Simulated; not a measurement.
Compare A (`C[C@H]1C[Si@H]1Cl`) with its isomer B (`C[Si]1(Cl)CC1`).

Calculated with an electronic-structure code (gas phase, PBE0-D4/def2-TZVP geometries, no zero-point term in ΔE). CCSD(T)/CBS is the MP2 limit (def2-TZVPP, def2-QZVPP) plus CCSD(T) − MP2 in def2-TZVPP, frozen cores. DFT in def2-TZVPP. B3LYP here is the variant with VWN-RPA as its local correlation; programs differ in this.

A:

Z-matrix (Å, degrees):
```
C
C 1 1.507
H 1 1.093 2 111.4
H 1 1.092 2 111.2 3 -119.7
H 1 1.095 2 111.1 3 119.9
C 2 1.564 1 117.6 3 -49.0
Si 2 1.837 1 124.0 3 27.6
H 2 1.089 1 113.6 3 176.0
H 6 1.086 2 117.1 1 -129.3
H 6 1.087 2 114.5 1 5.9
Cl 7 2.046 2 119.2 1 -2.7
H 7 1.475 2 123.1 1 145.2
```

B:

Z-matrix (Å, degrees):
```
C
Si 1 1.851
H 1 1.092 2 109.3
H 1 1.092 2 110.8 3 -119.8
H 1 1.092 2 110.8 3 119.8
Cl 2 2.052 1 111.4 3 179.9
C 2 1.827 1 123.6 3 31.0
C 2 1.827 1 123.6 3 -31.2
H 7 1.085 2 119.9 1 145.8
H 7 1.086 2 120.5 1 -2.1
H 8 1.086 2 120.4 1 2.1
H 8 1.085 2 120.0 1 -145.8
```

Which is lower in electronic energy at CCSD(T)/CBS, and by how much? (Estimate.)

The calculation gave: B, by 11.7 kcal/mol.

Give E(B) − E(A) in kcal/mol with CCSD/def2-TZVPP, PBE-D4, r2SCAN-D4, PBE0-D4, B3LYP-D4, ωB97M-V, B3LYP. (Estimate.)

Computed: CCSD/def2-TZVPP -11.7, PBE-D4 -11.6, r2SCAN-D4 -12.5, PBE0-D4 -11.9, B3LYP-D4 -11.8, ωB97M-V -12.4, B3LYP -12.0. None reverses the order clearly.

Largest T1 diagnostic: 0.010.

Wall times of runs on species here (12 atoms): PBE-D4/def2-TZVPP single point (2 runs), 2.3 to 2.4 s each; r2SCAN-D4/def2-TZVPP single point (2 runs), 3.8 to 4.5 s each; MP2/def2-QZVPP single point (2 runs), 21 to 23 s each; CCSD(T)/def2-TZVPP single point (2 runs), 2 to 2.6 min each. They ran on 4 threads of Arm Neoverse V2 or Intel Xeon Platinum 8488C. The hosts were shared, so the times are rough. The program was a development build.
